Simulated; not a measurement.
The numbers below are computed, except where a source is named.
All-electron atom: No+ in [Hg] 5f14 6p5 7s1 6f1 (not the ground configuration).

Code: a radial shooting solver on a logarithmic mesh with Libxc functionals. Model: scalar-relativistic Kohn-Sham, TASK exchange with Perdew-Wang LDA correlation, spin-polarised, spherical densities, finite nucleus; open shells are filled with parallel spins first (spin-orbit coupling, left out, can overturn this in heavy ions); meta-GGA in the generalised Kohn-Sham scheme; Fermi nuclear charge, rms radius 5.9 fm (estimated from 0.836 A^(1/3) + 0.57 fm).

Energy parts (Ry):
total: -73084.6529
kinetic: 90324.8048
electron-nucleus: -188985.2416
Hartree: 26709.2005
exchange-correlation: -1133.4166

Orbitals (lengths in bohr, moments of r in powers of bohr; r(max) is where P^2 peaks):
[
 {"orbital": "1s up", "occ.": "1", "eigenvalue (Ry)": "-11034.66", "<1/r>": "149.8", "r(max)": "0.006633", "<r^4>": "1.107e-07"},
 {"orbital": "1s down", "occ.": "1", "eigenvalue (Ry)": "-11034.65", "<1/r>": "149.8", "r(max)": "0.006633", "<r^4>": "1.107e-07"},
 {"orbital": "2s up", "occ.": "1", "eigenvalue (Ry)": "-2154.532", "<1/r>": "35.41", "r(max)": "0.04084", "<r^4>": "0.00001434"},
 {"orbital": "2s down", "occ.": "1", "eigenvalue (Ry)": "-2154.529", "<1/r>": "35.41", "r(max)": "0.04084", "<r^4>": "0.00001434"},
 {"orbital": "2p up", "occ.": "3", "eigenvalue (Ry)": "-1715.394", "<1/r>": "27.62", "r(max)": "0.03612", "<r^4>": "0.00001476"},
 {"orbital": "2p down", "occ.": "3", "eigenvalue (Ry)": "-1715.389", "<1/r>": "27.62", "r(max)": "0.03612", "<r^4>": "0.00001476"},
 {"orbital": "3s up", "occ.": "1", "eigenvalue (Ry)": "-563.4007", "<1/r>": "12.89", "r(max)": "0.1166", "<r^4>": "0.0005052"},
 {"orbital": "3s down", "occ.": "1", "eigenvalue (Ry)": "-563.3992", "<1/r>": "12.89", "r(max)": "0.1166", "<r^4>": "0.0005052"},
 {"orbital": "3p up", "occ.": "3", "eigenvalue (Ry)": "-444.0423", "<1/r>": "10.75", "r(max)": "0.1221", "<r^4>": "0.0006610"},
 {"orbital": "3p down", "occ.": "3", "eigenvalue (Ry)": "-444.0406", "<1/r>": "10.75", "r(max)": "0.1221", "<r^4>": "0.0006610"},
 {"orbital": "3d up", "occ.": "5", "eigenvalue (Ry)": "-356.3919", "<1/r>": "9.828", "r(max)": "0.1004", "<r^4>": "0.0005199"},
 {"orbital": "3d down", "occ.": "5", "eigenvalue (Ry)": "-356.3898", "<1/r>": "9.828", "r(max)": "0.1004", "<r^4>": "0.0005199"},
 {"orbital": "4s up", "occ.": "1", "eigenvalue (Ry)": "-153.1708", "<1/r>": "5.655", "r(max)": "0.2586", "<r^4>": "0.009719"},
 {"orbital": "4s down", "occ.": "1", "eigenvalue (Ry)": "-153.1660", "<1/r>": "5.655", "r(max)": "0.2586", "<r^4>": "0.009718"},
 {"orbital": "4p up", "occ.": "3", "eigenvalue (Ry)": "-114.2309", "<1/r>": "4.818", "r(max)": "0.2816", "<r^4>": "0.01436"},
 {"orbital": "4p down", "occ.": "3", "eigenvalue (Ry)": "-114.2252", "<1/r>": "4.819", "r(max)": "0.2816", "<r^4>": "0.01436"},
 {"orbital": "4d up", "occ.": "5", "eigenvalue (Ry)": "-80.69164", "<1/r>": "4.340", "r(max)": "0.2840", "<r^4>": "0.01759"},
 {"orbital": "4d down", "occ.": "5", "eigenvalue (Ry)": "-80.68545", "<1/r>": "4.340", "r(max)": "0.2840", "<r^4>": "0.01759"},
 {"orbital": "4f up", "occ.": "7", "eigenvalue (Ry)": "-47.16312", "<1/r>": "3.996", "r(max)": "0.2422", "<r^4>": "0.01747"},
 {"orbital": "4f down", "occ.": "7", "eigenvalue (Ry)": "-47.15782", "<1/r>": "3.996", "r(max)": "0.2422", "<r^4>": "0.01746"},
 {"orbital": "5s up", "occ.": "1", "eigenvalue (Ry)": "-36.54753", "<1/r>": "2.624", "r(max)": "0.5246", "<r^4>": "0.1570"},
 {"orbital": "5s down", "occ.": "1", "eigenvalue (Ry)": "-36.53690", "<1/r>": "2.624", "r(max)": "0.5247", "<r^4>": "0.1570"},
 {"orbital": "5p up", "occ.": "3", "eigenvalue (Ry)": "-23.95826", "<1/r>": "2.213", "r(max)": "0.5894", "<r^4>": "0.2717"},
 {"orbital": "5p down", "occ.": "3", "eigenvalue (Ry)": "-23.95048", "<1/r>": "2.213", "r(max)": "0.5895", "<r^4>": "0.2715"},
 {"orbital": "5d up", "occ.": "5", "eigenvalue (Ry)": "-12.30326", "<1/r>": "1.860", "r(max)": "0.6555", "<r^4>": "0.5224"},
 {"orbital": "5d down", "occ.": "5", "eigenvalue (Ry)": "-12.29256", "<1/r>": "1.861", "r(max)": "0.6555", "<r^4>": "0.5201"},
 {"orbital": "6s up", "occ.": "1", "eigenvalue (Ry)": "-6.21956", "<1/r>": "1.109", "r(max)": "1.099", "<r^4>": "3.863"},
 {"orbital": "6s down", "occ.": "1", "eigenvalue (Ry)": "-6.16399", "<1/r>": "1.113", "r(max)": "1.097", "<r^4>": "3.762"},
 {"orbital": "6p up", "occ.": "3", "eigenvalue (Ry)": "-3.26099", "<1/r>": "0.8506", "r(max)": "1.342", "<r^4>": "10.68"},
 {"orbital": "6p down", "occ.": "2", "eigenvalue (Ry)": "-3.16655", "<1/r>": "0.8629", "r(max)": "1.337", "<r^4>": "9.570"},
 {"orbital": "5f up", "occ.": "7", "eigenvalue (Ry)": "-1.68441", "<1/r>": "1.301", "r(max)": "0.7842", "<r^4>": "3.575"},
 {"orbital": "5f down", "occ.": "7", "eigenvalue (Ry)": "-1.64465", "<1/r>": "1.312", "r(max)": "0.7823", "<r^4>": "3.243"},
 {"orbital": "7s up", "occ.": "1", "eigenvalue (Ry)": "-1.14152", "<1/r>": "0.4189", "r(max)": "2.754", "<r^4>": "147.7"},
 {"orbital": "6f up", "occ.": "1", "eigenvalue (Ry)": "-0.14470", "<1/r>": "0.1072", "r(max)": "9.817", "<r^4>": "18740"}
]

The highest occupied level is 6f up at -1.969 eV. The density falls to 0.001 e/bohr^3 at r = 4.10 bohr. Spin moment in Bohr magnetons: 3.

Empty levels of this run are not shown, since the potential may be unsettled where no density lies.

Time and hardware: the run behind this took 0.8 s on one thread (processor not recorded).
